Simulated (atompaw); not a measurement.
# carbon (C) PAW (atompaw): all-electron and pseudo phase curves

```json
{
  "Element": "carbon",
  "Generator": "atompaw 4.2.0.5",
  "Type": "PAW",
  "Functional": "PBE",
  "Relativity": "scalar-relativistic",
  "Frozen core": "[He]",
  "Valence charge": "4",
  "Reference configuration": "2s2 2p1.5 (charge +0.5)",
  "Partial waves": "2s (bound): rc 1.45 bohr; 2s channel at -0.6 Ry: rc 1.45 bohr; 2p (bound): rc 1.85 bohr; 2p channel at 1.2 Ry: rc 1.85 bohr",
  "Local potential": "troulliermartins scheme with l = 2 at 0 Ry, radius 1.20 bohr",
  "Core correction": "smooth core density matched at 1.10 bohr",
  "Augmentation charge": "sinc compensation charge, radius 1.70 bohr; PAW radius 1.85 bohr; waves and projectors: custom rrkj gramschmidtortho"
}
```

The phase is arctan(r·u′/u) with u = r·R(r), unwrapped; energies in Ry, scanned from -3 to 5 Ry. A pole is an energy at which the radial function vanishes at the test radius. The pseudo phase is shifted by a multiple of π to meet the all-electron one at the reference energy, and phase errors are pseudo minus all-electron; the curves can meet again beyond the range given. Levels narrower than the energy grid can be missing from the lists of poles.

Task: For each channel, where are the poles, and over which energies does the pseudopotential scatter like the atom?

Result:

```csv
channel,radius (bohr),reference energy (Ry),"poles, all-electron","poles, pseudo",unbroken range about the reference energy with phases within 0.05 rad,phase error 1 Ry above the reference energy (rad)
s,1.86,-1.42,0.06,0.06,below 4.8,-0.000
p,1.86,-0.79,0.48,"0.47, 3.03",below 2.2,-0.002
```

Phases in the s channel:

```
E (Ry)  all-electron  pseudo
 -3.00         1.018   1.018
 -2.52         0.809   0.809
 -2.04         0.290   0.290
 -1.56        -0.667  -0.667
 -1.08        -1.207  -1.207
 -0.60        -1.425  -1.425
 -0.12        -1.540  -1.540
  0.36        -1.614  -1.614
  0.84        -1.671  -1.671
  1.32        -1.721  -1.721
  1.80        -1.770  -1.770
  2.28        -1.823  -1.823
  2.76        -1.887  -1.888
  3.24        -1.971  -1.974
  3.72        -2.094  -2.100
  4.20        -2.295  -2.309
  4.68        -2.653  -2.690
```

Timing: the atompaw run behind this took 0.78 s on one thread (processor not recorded).
